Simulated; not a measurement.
Consider the redistribution: `[OH][Al]([SH])[O][SiH3]` + `C[O][GeH]([CH3])[SiH3]` → `C[O][Al]([OH])[O][SiH3]` + `[CH3][GeH]([SiH3])[SH]`.

Computed with an electronic-structure code on PBE0-D4/def2-TZVP structures; ΔE is electronic, products minus reactants. CCSD(T)/CBS adds triple-zeta CCSD(T) − MP2 to the extrapolated MP2 energy (def2 sets, frozen cores). Functionals use def2-TZVPP. B3LYP here is the variant with VWN-RPA as its local correlation; programs differ in this. For Ge outer-core shells are correlated without core-valence functions, which leaves a few kJ/mol of doubt a bond. Scalar relativity is left out up to krypton. One conformer a species, not always the lowest.

```tsv
level	ΔE (kcal/mol)
r2SCAN-D4	-9.7
PBE0-D4	-9.9
ωB97X-V	-9.3
B3LYP	-10.7
SCS-MP2/def2-TZVPP	-10.3
CCSD(T)/def2-TZVPP	-9.7
HF/def2-QZVPP	-10.8
SCS-MP2/def2-QZVPP	-10.4
```

(1) What does CCSD(T)/CBS give? (Estimate.)

Largest T1 diagnostic among the species: 0.012.

Answers

(1) The program gave: -9.8 kcal/mol. The listed levels differ from it by 0.1, -0.1, 0.5, -0.9, -0.5, 0.1, -1.0, -0.6 kcal/mol.

CCSD(T)/CBS has its own doubt, a few kJ/mol and more with outer-core shells, so smaller differences from it don't rank the levels.

Wall-clock times of runs on species here: PBE0-D4/def2-TZVP vibrational analysis (3 runs), 93 s to 4.6 min each. They ran on 2 to 4 threads of AMD EPYC 7R13 (where recorded), plus one NVIDIA H100 GPU for 2 of the runs. Some shared hosts and GPUs; development build.
